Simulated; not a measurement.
# Ligand exchange: CH4 + CH5GaO2 → H2O + C2H7GaO

Gas-phase species: CH4 (methane) `C`, singlet; CH5GaO2 `C[O][GaH][OH]`, singlet; H2O (water) `O`, singlet; C2H7GaO `C[O][GaH][CH3]`, singlet. The partners trade CH3 for OH: H–CH3 and Ga–OH bonds give way to H–OH and Ga–CH3.

Shapes, held fixed at every level: PBE0-D4/def2-TZVP. Flexible molecules stand in one conformer, not always the lowest. Programs: an electronic-structure code. The zero-point and thermal change to 298 K, harmonic and unscaled (PBE0-D4/def2-TZVP), is -1.8 kJ/mol.

```tsv
level	kind	ΔH(298 K) (kJ/mol)	less CCSD(T)/def2-TZVPP	core time (sum over the molecules)
SPW92/def2-TZVPP	LDA	+68.9	-7.1	8.2 s
PBE-D4/def2-TZVPP	GGA	+70.4	-5.6	16 s
B3LYP-D4/def2-TZVPP	global hybrid	+77.2	+1.2	29 s
r2SCAN0-D4/def2-TZVPP	global hybrid	+75.7	-0.3	31 s
wB97M-V/def2-TZVPP	range-separated hybrid	+73.5	-2.5	72 s
B2PLYP/def2-TZVPP	double hybrid	+81.7	+5.7	34 s
MP2/def2-TZVPP	perturbation theory	+77.5	+1.5	–
CCSD(T)/def2-TZVPP	coupled cluster or CI	+76.0	0.0	–
```

The highest level, CCSD(T)/def2-TZVPP, gives ΔH(298 K) = +76.0 kJ/mol; the levels span +68.9 to +81.7. The column of differences is taken from that level and isn't an error. No measured value is set beside it here. Relativity is left out for Ga. Outer-core shells of Ga are correlated, in sets that cover them unevenly. Core time is wall time times threads, on shared x86 and Arm servers, and rough.

Run times: 32 timed runs behind this (inputs of 3 to 11 atoms) took 0.15 s to 6.3 min of wall time each (median 1.2 s), on 2 to 4 threads of AMD EPYC 7R13 (where recorded), plus one NVIDIA H100 GPU for 2 of the runs. Some hosts and some GPUs were shared, so the times are rough. The program was a development build.
